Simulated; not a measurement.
Consider the redistribution: `N[Si@H](Cl)[Si@@H](N)F` + `BC` → `C[SiH](N)Cl` + `B[SiH](N)F`.

Gas-phase electronic energies from the program, PBE0-D4/def2-TZVP geometries. CCSD(T)/CBS is the MP2 limit (def2-TZVPP, def2-QZVPP) plus CCSD(T) − MP2 in def2-TZVPP, frozen cores. This one scheme is used for every species. DFT in def2-TZVPP. B3LYP here is the variant with VWN-RPA as its local correlation; programs differ in this. Each species was taken in one conformer, which may not be the lowest.

`N[Si@H](Cl)[Si@@H](N)F`:

Z-matrix (Å, degrees):
```
Si
F 1 1.608
Si 1 2.338 2 108.2
N 1 1.700 2 115.0 3 117.1
H 1 1.483 2 105.6 3 -124.6
N 3 1.704 1 109.0 2 -161.1
Cl 3 2.094 1 103.7 2 76.7
H 3 1.481 1 117.5 2 -38.5
H 4 1.007 1 122.4 2 77.8
H 4 1.008 1 120.3 2 -74.6
H 6 1.008 3 120.1 1 -43.4
H 6 1.008 3 120.9 1 169.6
```

`BC`:

```xyz
7

B     0.074    0.409    0.775
C    -0.114   -0.261   -0.609
H     0.867    1.295    0.927
H    -0.519    0.012    1.737
H     0.132    0.367   -1.467
H     0.637   -1.071   -0.604
H    -1.077   -0.752   -0.760
```

`C[SiH](N)Cl`:

Cartesian coordinates in Å:
```
C 0.199 -0.186 -1.383
Si 0.031 -0.462 0.442
N -0.705 0.893 1.170
Cl 1.938 -0.873 1.169
H 0.685 -1.041 -1.857
H -0.784 -0.042 -1.838
H 0.808 0.699 -1.584
H -0.778 -1.649 0.798
H -0.377 1.822 0.956
H -1.017 0.838 2.127
```

`B[SiH](N)F`:

Z-matrix (Å, degrees):
```
Si
N 1 1.703
F 1 1.613 2 114.6
B 1 2.005 2 106.3 3 117.9
H 1 1.484 2 105.9 3 -115.4
H 2 1.006 1 122.8 3 86.5
H 2 1.006 1 122.2 3 -72.9
H 4 1.195 1 123.8 2 123.8
H 4 1.198 1 119.3 2 -54.0
```

(1) Is it downhill or uphill in electronic energy at CCSD(T)/CBS, and by how much? (Best estimate.)

(2) What do these levels give: PBE0-D4, ωB97X-V, B3LYP, SCS-MP2/def2-TZVPP, HF/def2-QZVPP, MP2/CBS(def2)? (Estimate.)

Largest T1 diagnostic among the species: 0.012.

Results:

(1) Computed: Uphill: ΔE = +12.0 kJ/mol.

(2) The program gave: PBE0-D4 20.6, ωB97X-V 14.5, B3LYP 14.3, SCS-MP2/def2-TZVPP 9.1, HF/def2-QZVPP 4.7, MP2/CBS(def2) 12.3 kJ/mol.

The D4 term adds +5.0 kJ/mol with B3LYP and +3.1 kJ/mol with PBE0; it sums over pairs of atoms, weighted by their polarisabilities, and B3LYP, whose exchange is more repulsive, gets the larger term. In def2-TZVPP, CCSD(T) changes the Hartree–Fock value by +5.4 kJ/mol (the triples alone add +1.7 kJ/mol) and MP2 changes it by +5.7 kJ/mol.

Wall times of runs on species here (7 to 12 atoms): PBE0-D4/def2-TZVPP single point (4 runs), 1.3 to 3.4 s each on 2 threads, plus one NVIDIA H100 GPU for one of the runs; CCSD(T)/def2-TZVPP single point (4 runs), 4.7 to 51 s each on 2 threads, plus one NVIDIA H100 GPU for 2 of the runs; MP2/def2-QZVPP single point (3 runs), 6.5 to 36 s each on 2 threads, plus one NVIDIA H100 GPU for one of the runs; PBE0-D4/def2-TZVP vibrational analysis (3 runs), 38 to 95 s each on 2 threads, plus one NVIDIA H100 GPU for one of the runs. They ran on AMD EPYC 7R13 or Intel Xeon Platinum 8488C (where recorded). Some hosts and some GPUs were shared with other jobs. The program was a development build.
